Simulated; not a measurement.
Consider the formal exchange of groups at a B–N bond: `CB(N)F` + `BCC(N)(F)F` → `BCB(C)F` + `NC(N)(F)F`.

Program: an electronic-structure code. Geometries: PBE0-D4/def2-TZVP. ΔE: electronic, gas phase. CCSD(T)/CBS adds triple-zeta CCSD(T) − MP2 to the extrapolated MP2 energy (def2 sets, frozen cores). Functionals use def2-TZVPP. One conformer a species, not always the lowest.

`CB(N)F`:

```xyz
9

C     0.120    1.016   -0.611
B     0.065   -0.498   -0.214
N    -0.232   -0.969    1.067
F     0.320   -1.423   -1.160
H     1.112    1.269   -0.999
H    -0.104    1.696    0.213
H    -0.586    1.220   -1.422
H    -0.259   -1.950    1.288
H    -0.436   -0.361    1.838
```

`BCC(N)(F)F`:

Z-matrix (Å, degrees):
```
C
C 1 1.516
B 1 1.559 2 117.1
H 1 1.099 2 109.0 3 -123.5
H 1 1.099 2 109.0 3 123.5
F 2 1.362 1 108.2 3 58.0
N 2 1.421 1 118.8 3 180.0
F 2 1.362 1 108.2 3 -58.0
H 3 1.197 1 118.3 2 -180.0
H 3 1.193 1 122.3 2 0.0
H 7 1.011 2 110.7 1 60.5
H 7 1.011 2 110.6 1 -60.7
```

`BCB(C)F`:

Z-matrix (Å, degrees):
```
C
B 1 1.574
B 1 1.546 2 107.7
H 1 1.098 2 104.8 3 115.6
H 1 1.091 2 109.9 3 -124.1
F 2 1.335 1 117.2 3 100.4
C 2 1.560 1 125.0 3 -80.4
H 3 1.197 1 121.3 2 -103.1
H 3 1.199 1 120.2 2 74.3
H 7 1.091 2 113.5 1 18.4
H 7 1.098 2 108.3 1 -100.6
H 7 1.093 2 111.8 1 142.8
```

`NC(N)(F)F`:

Cartesian coordinates in Å:
```
N -0.900 0.747 -0.410
C -0.072 -0.120 0.317
N 1.085 -0.438 -0.409
F 0.337 0.382 1.531
F -0.833 -1.211 0.666
H -0.411 1.601 -0.635
H -1.754 0.941 0.093
H 0.844 -0.877 -1.286
H 1.704 -1.026 0.132
```

CCSD(T)/CBS gives +0.89 eV.

Problem. Another level gave +0.77 eV. Which?
A. SCS-MP2/def2-TZVPP
B. HF/def2-TZVPP
C. ωB97X-V/def2-TZVPP
D. PBE/def2-TZVPP

Solution. D. PBE 0.77, ωB97X-V 0.83, HF/def2-TZVPP 0.93, SCS-MP2/def2-TZVPP 0.89 eV.

Largest T1 diagnostic among the species: 0.012.

From PBE to PBE0 (25 % exact exchange), in def2-TZVPP and without D4, ΔE moves by +0.03 eV. In def2-TZVPP, CCSD(T) changes the Hartree–Fock value by −0.07 eV (the triples alone add −0.02 eV) and MP2 changes it by −0.07 eV.

CCSD(T)/CBS has its own doubt, a few kJ/mol and more with outer-core shells, so smaller differences from it don't rank the levels.

Wall times of runs on species here (9 to 12 atoms): PBE0-D4/def2-TZVPP single point (4 runs), 1.2 to 2.8 s each on 2 to 4 threads; wB97X-V/def2-TZVPP single point (4 runs), 3.2 to 7.5 s each on 2 to 4 threads; PBE0-D4/def2-TZVP relaxation (4 runs), 9.5 to 39 s each on 2 to 4 threads; PBE0-D4/def2-TZVP vibrational analysis (2 runs), 53 to 92 s each on 2 threads; CCSD(T)/def2-TZVPP single point (4 runs), 3.1 s to 3.5 min each on 2 to 4 threads, plus one NVIDIA H100 GPU for one of the runs. They ran on various AMD EPYC and Arm Neoverse processors. The hosts and some GPUs were shared, and the program was a development build.
